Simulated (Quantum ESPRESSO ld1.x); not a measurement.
Problem. These are the eigenvalues of the occupied orbitals of an atom or ion with whole-number occupations (Ry). Method: Dirac Kohn-Sham, revPBE, spin-unpolarised, spherical densities, point nucleus; computed with ld1.x of Quantum ESPRESSO 7.5.

1s1/2: -9704.89
2s1/2: -1851.40
2p1/2: -1787.32
2p3/2: -1419.65
3s1/2: -476.687
3p1/2: -447.743
3p3/2: -361.835
3d3/2: -317.361
3d5/2: -300.508
4s1/2: -126.683
4p1/2: -113.475
4p3/2: -90.4828
4d3/2: -69.8841
4d5/2: -65.7436
4f5/2: -38.6154
4f7/2: -37.4888
5s1/2: -30.3549
5p1/2: -25.0351
5p3/2: -19.2526
5d3/2: -11.5306
5d5/2: -10.6688
6s1/2: -6.02275
6p1/2: -4.43639
6p3/2: -3.47920
5f5/2: -2.37775
5f7/2: -2.26184

Which element is it, and in what charge state? The configuration may be excited. Open shells, if any, are shared by 2j + 1.

Solution. Z = 97, berkelium, charge +3: Bk3+ in [Rn] 5f8. The list shows which subshells hold electrons but not how many an open one holds; the 1s level, -4852.4 hartree, gives Z - s = 98.5 by -(Z - s)^2/2, which with screening and relativity narrows Z to a few neighbours, and the depths of the outer levels then fix element, charge and occupations together.

Time and hardware: the run behind this took 2.2 s on one thread (processor not recorded).
